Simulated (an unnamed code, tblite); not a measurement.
Removing an electron: [Co(tn)2]2+ (C₆H₂₀CoN₄²⁺). The state is a quartet with charge 2. Geometry: PBE-D4/def2-SVP. The unnamed code, gas phase; energy differences of separate SCF runs; the oxidised species is a quintet (the triplet lies 0.19 eV higher at PBE0-D4/def2-TZVP).

```
atom   x (Å)   y (Å)   z (Å)
 Co1   0.142   0.182   0.301
  N2   0.461   0.779  -1.631
  C3   1.553  -0.013  -2.294
  C4   2.878   0.051  -1.534
  C5   2.933  -0.682  -0.194
  N6   2.098  -0.022   0.867
  H7  -0.386   0.731  -2.221
  H8   0.727   1.779  -1.662
  H9   1.201  -1.063  -2.382
 H10   1.698   0.360  -3.329
 H11   3.653  -0.402  -2.187
 H12   3.203   1.109  -1.410
 H13   3.985  -0.743   0.155
 H14   2.573  -1.727  -0.302
 H15   2.511   0.905   1.071
 H16   2.216  -0.545   1.752
 N17  -1.014  -1.499   0.465
 C18  -2.479  -1.192   0.329
 C19  -2.966  -0.161   1.346
 C20  -2.478   1.274   1.153
 N21  -1.011   1.434   1.439
 H22  -0.766  -2.236  -0.217
 H23  -0.866  -1.953   1.384
 H24  -2.653  -0.834  -0.708
 H25  -3.061  -2.131   0.441
 H26  -4.074  -0.140   1.287
 H27  -2.750  -0.508   2.383
 H28  -3.054   1.957   1.811
 H29  -2.656   1.613   0.110
 H30  -0.857   1.248   2.446
 H31  -0.761   2.432   1.331
```

The xTB rows come from tblite. Single mean-field runs in def2-TZVP are fitted with def2-universal-jkfit. The order of the spin states hangs on the level: the doublet lies 0.06 eV below the quartet at BLYP-D4/def2-TZVP, but 0.22 eV above it at r2SCAN-D4/def2-TZVP. The order of the spin states hangs on the level: the triplet lies 0.14 eV below the quintet at PBE-D4/def2-TZVP, but 0.09 eV above it at r2SCAN-D4/def2-TZVP. The triplet is doubtful at r2SCAN-D4/def2-TZVP (⟨S²⟩ 2.34, where a pure state has 2.00).

| level | −HOMO (eV) | vertical IE (eV) | −LUMO (eV) | HOMO–LUMO gap (eV) |
| --- | --- | --- | --- | --- |
| GFN2-xTB | – | 20.40 | – | – |
| BLYP-D4/def2-TZVP | 13.05 | 16.25 | 11.43 | 1.62 |
| r2SCAN-D4/def2-TZVP | 13.63 | 16.42 | 10.91 | 2.72 |
| ωB97X-V/def2-TZVP | 18.54 | 17.27 | 7.16 | 11.38 |

**Question.** Estimate the rows for GFN1-xTB, PBE-D4/def2-TZVP, PBE0-D4/def2-TZVP, ωB97M-V/def2-TZVP.

**Answer.** 
```tsv
level	−HOMO (eV)	vertical IE (eV)	−LUMO (eV)	HOMO–LUMO gap (eV)
GFN1-xTB	–	22.21	–	–
PBE-D4/def2-TZVP	13.08	16.25	11.50	1.58
PBE0-D4/def2-TZVP	15.88	16.97	9.35	6.53
ωB97M-V/def2-TZVP	18.69	17.34	7.12	11.57
```

  HOMO and LUMO are the levels of the spin that leaves or enters (xTB has no such levels and no spin-polarisation term). Other spin states of the ions may lie lower, which would lower the ionisation energy or raise the affinity. Raw xTB energy differences between charge states are shifted by several eV; the methods need an empirical correction for them.

Run times (inputs of 31 atoms): wall time on AMD EPYC 7R13, plus one NVIDIA H100 GPU. For example: BLYP-D4/def2-TZVP single point in the unnamed code (2 runs), 12 to 13 s each on one NVIDIA H100 GPU, with 2 threads; PBE0-D4/def2-TZVP single point in the unnamed code (2 runs), 8.5 to 20 s each on one NVIDIA H100 GPU, with 2 threads; wB97M-V/def2-TZVP single point in the unnamed code (2 runs), 23 to 30 s each on one NVIDIA H100 GPU, with 2 threads. Each time covers all that its run computed. The hosts and some GPUs were shared with other jobs. The unnamed code was a development build.
